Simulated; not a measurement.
**A barrier at the coupled-cluster level**

Start structure (SiNH4O2F, closed shell), relaxed at PBE0-D4/def2-TZVP:

Si1  (-0.537, 0.220, 0.207)
F2  (1.707, -1.923, 0.445)
N3  (0.606, 0.541, -0.945)
H4  (1.410, -0.068, -1.004)
O5  (-1.716, 1.316, 0.109)
O6  (-0.476, -0.935, 1.202)
H7  (0.576, 1.298, -1.605)
H8  (-2.438, 1.226, 0.736)
H9  (0.869, -1.675, 0.854)
(Å)

The step: SiNH₃O₂ ([NH2][Si]([O])[OH]) + HF → SiNH₃O₂ ([NH][Si]([OH])[OH]) + HF; bonds formed: F2–H4, O6–H9; bonds broken: F2–H9, N3–H4. Computed with an electronic-structure code (basis: def2-TZVPP and def2-QZVPP); correlated methods freeze the cores. Extrapolation: Hartree–Fock as exp(−7.88 √X), correlation as X^−2.97. Energies below are by CCSD(T) at an estimated basis limit (MP2 extrapolated from triple and quadruple zeta, plus CCSD(T) − MP2 in triple zeta).

Task: What are the electronic barrier and the energy of the step, from the start structure to the end structure? (Judge from chemistry; the value comes from the calculation.)

Result: The calculation gives: Barrier 81.9 kJ/mol; step energy 63.1 kJ/mol (uphill); reverse barrier, their difference, 18.9 kJ/mol. Barrier and step energy count from the start structure, the reverse barrier from the end structure.

The saddle point: One imaginary mode of 784i cm⁻¹.
```
 pair  start (Å)  saddle (Å)  end (Å)
F2–H4       2.37        1.21     1.00
O6–H9       1.57        1.04     0.98
F2–H9       0.96        1.46     1.87
N3–H4       1.01        1.23     1.55
```

Zero-point energy (harmonic, PBE0-D4): ZPE is 152.3 kJ/mol at the start and 139.6 kJ/mol at the saddle, so the barrier goes from 81.9 to 69.3 kJ/mol.

No T1 diagnostic of these runs exceeds 0.014.

Labels in which every atom is bracketed show which atoms are joined, not bond orders.

For scale, one of the runs: CCSD(T)/def2-TZVPP, 222 basis functions, launched by `dft run in.yaml --threads 4 --pin off --events-out ev --progress --plain --max-ram 9574MiB`. Hardware: 4 CPU threads of an Intel Xeon, shared host. Wall time 2.1 min; peak host memory 3.7 GiB.
